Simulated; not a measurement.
Values are calculated unless marked as measured or tabulated.
Neutral darmstadtium inside a hard spherical wall (all orbitals vanish at R), configuration held at [Rn] 5f14 6d9 7s1 and not refilled when levels cross. Code: a radial shooting solver on a logarithmic mesh with Libxc functionals. Model: scalar-relativistic Kohn-Sham, PBEsol, spin-unpolarised, spherical densities, point nucleus. Eigenvalues in eV, with the zero of energy where the potential of the charges vanishes at infinity; a dash marks a level that is unbound or too diffuse for the functional's potential to be trusted. A positive occupied level is held by the wall or, in an anion where self-interaction has pushed it up, behind a barrier. The pressure on the wall is -dE/dV.

[
 {"R (bohr)": "free", "E (hartree)": "-44791.5599", "kinetic (hartree)": "59320.045", "e(5f)": "-55.564", "e(6p)": "-52.681", "e(7s)": "-8.149", "e(6d)": "-5.715", "e(7p, empty)": "-", "e(7d, empty)": "-", "pressure (GPa)": "0"},
 {"R (bohr)": "15", "E (hartree)": "-44791.5599", "kinetic (hartree)": "59320.046", "e(5f)": "-55.564", "e(6p)": "-52.681", "e(7s)": "-8.149", "e(6d)": "-5.715", "e(7p, empty)": "-0.777", "e(7d, empty)": "1.511", "pressure (GPa)": "< 0.0001"},
 {"R (bohr)": "8", "E (hartree)": "-44791.5587", "kinetic (hartree)": "59320.058", "e(5f)": "-55.484", "e(6p)": "-52.604", "e(7s)": "-8.088", "e(6d)": "-5.646", "e(7p, empty)": "-0.232", "e(7d, empty)": "5.166", "pressure (GPa)": "0.0617"},
 {"R (bohr)": "7", "E (hartree)": "-44791.5550", "kinetic (hartree)": "59320.092", "e(5f)": "-55.317", "e(6p)": "-52.442", "e(7s)": "-7.956", "e(6d)": "-5.502", "e(7p, empty)": "0.298", "e(7d, empty)": "7.136", "pressure (GPa)": "0.334"},
 {"R (bohr)": "6", "E (hartree)": "-44791.5393", "kinetic (hartree)": "59320.210", "e(5f)": "-54.816", "e(6p)": "-51.963", "e(7s)": "-7.543", "e(6d)": "-5.078", "e(7p, empty)": "1.473", "e(7d, empty)": "10.604", "pressure (GPa)": "1.94"},
 {"R (bohr)": "4", "E (hartree)": "-44791.1349", "kinetic (hartree)": "59322.428", "e(5f)": "-48.987", "e(6p)": "-46.612", "e(7s)": "-1.775", "e(6d)": "-0.088", "e(7p, empty)": "12.666", "e(7d, empty)": "33.398", "pressure (GPa)": "99.8"},
 {"R (bohr)": "3.5", "E (hartree)": "-44790.5892", "kinetic (hartree)": "59324.995", "e(5f)": "-44.264", "e(6p)": "-42.453", "e(7s)": "3.942", "e(6d)": "4.208", "e(7p, empty)": "22.472", "e(7d, empty)": "49.742", "pressure (GPa)": "315"},
 {"R (bohr)": "2.5", "E (hartree)": "-44785.2476", "kinetic (hartree)": "59347.970", "e(5f)": "-20.291", "e(6p)": "-21.749", "e(7s)": "44.473", "e(6d)": "29.765", "e(7p, empty)": "84.718", "e(7d, empty)": "136.67", "pressure (GPa)": "4980"},
 {"R (bohr)": "1.5", "E (hartree)": "-44709.4855", "kinetic (hartree)": "59639.062", "e(5f)": "100.84", "e(6p)": "120.66", "e(7s)": "381.36", "e(6d)": "219.36", "e(7p, empty)": "507.49", "e(7d, empty)": "627.25", "pressure (GPa)": "270000"}
]

Cost: 9 timed runs behind this needed 0.25 to 0.3 s of wall time each (median 0.28 s), on one thread (processor not recorded).
